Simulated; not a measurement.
Reaction 2 R1 → P1, each structure at its B3LYP-D3(BJ)/def2-TZVP stationary point, reached from a drawn start (curvature not checked).
P1, H4O2 (SMILES O.O) (charge 0, multiplicity 1):
```xyz
6

O     -0.0805    -0.0605    -1.2404
H      0.1448     0.8077    -1.5924
H      0.6110    -0.6555    -1.5506
H     -0.0397     0.0069     0.6892
O      0.1004     0.0780     1.6470
H     -0.7360    -0.1768     2.0473
```
R1: H2O (SMILES O), charge 0, multiplicity 1.

P less R. No zero-point or thermal terms. One arrangement of each flexible species, with no search for the lowest. No counterpoise correction.

Frozen-core correlation throughout.

Codes used: the program with Gaussian orbitals. All values are computed, each at the level named.

Total energies in hartree:

```tsv
structure	PBE/def2-TZVPPD	r2SCAN/def2-TZVPPD	CCSD(T)/aug-cc-pVTZ
P1	-152.775201	-152.859300	-152.692888
R1	-76.383563	-76.425530	-76.342293
```

**Question.** Work out the reaction energy at each level in meV (1 hartree = 27211.38625 meV), and say how far PBE/def2-TZVPPD lies from CCSD(T)/aug-cc-pVTZ.

**Answer.** 
- PBE/def2-TZVPPD: (-152.775201) − 2 × (-76.383563) = -0.008075 hartree = -219.7 meV
- r2SCAN/def2-TZVPPD: (-152.859300) − 2 × (-76.425530) = -0.008240 hartree = -224.2 meV
- CCSD(T)/aug-cc-pVTZ: (-152.692888) − 2 × (-76.342293) = -0.008302 hartree = -225.9 meV
PBE/def2-TZVPPD less CCSD(T)/aug-cc-pVTZ: 6.2 meV. CCSD(T)/aug-cc-pVTZ is the level counted from, the highest shown, and no exact or measured value.
